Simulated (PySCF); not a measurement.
NQR parameters of WS2(NH2)2 (SMILES [NH2][W]([NH2])(=[S])=[S])

Geometry (Å), atoms numbered from 1 in this order:
```xyz
9

W     0.501   -0.004    0.364
S     0.368    0.021    2.497
S     2.501   -0.005   -0.383
N    -0.377    1.581   -0.309
H    -0.123    2.044   -1.177
H    -1.125    2.071    0.174
N    -0.366   -1.611   -0.271
H    -1.125   -2.082    0.214
H    -0.120   -2.085   -1.135
```

Calculated values (PySCF integrals, density fitting): field gradients with picture change, PBE0/pcSseg-1 (x2c-TZVPall-2c with s functions decontracted on W, pcSseg-1 with s functions decontracted on S), 2c X2C, spin–orbit coupling included (SNSO), gas phase, finite nuclei, PBE0-D3(BJ)/def2-SVP geometry.

Quadrupole moments (barn): 33S -0.0678, 14N 0.02044.

**Question.** Give Vzz, the asymmetry η and eQq/h.

**Answer.** 
```tsv
nucleus	atoms	Vzz (au)	η	eQq/h (MHz)
33S	S2/S3	-0.647	0.59	10.31
14N	N4/N7	-0.670	0.52	-3.22
```

**Question.** What do the heavy atoms' gradients become without picture change?

**Answer.** 
```tsv
atoms	with picture change	without
W1	1.949	2.547
```

Vzz in au. Without picture change the untransformed operator acts on decoupled orbitals, whose amplitude near the nucleus is too large.

The PySCF run behind this (9 atoms in its input) needed 8.3 min of wall time on one thread of Arm Neoverse V1, with a peak memory of 1.6 GiB. The host was shared with other jobs, which can slow a run.
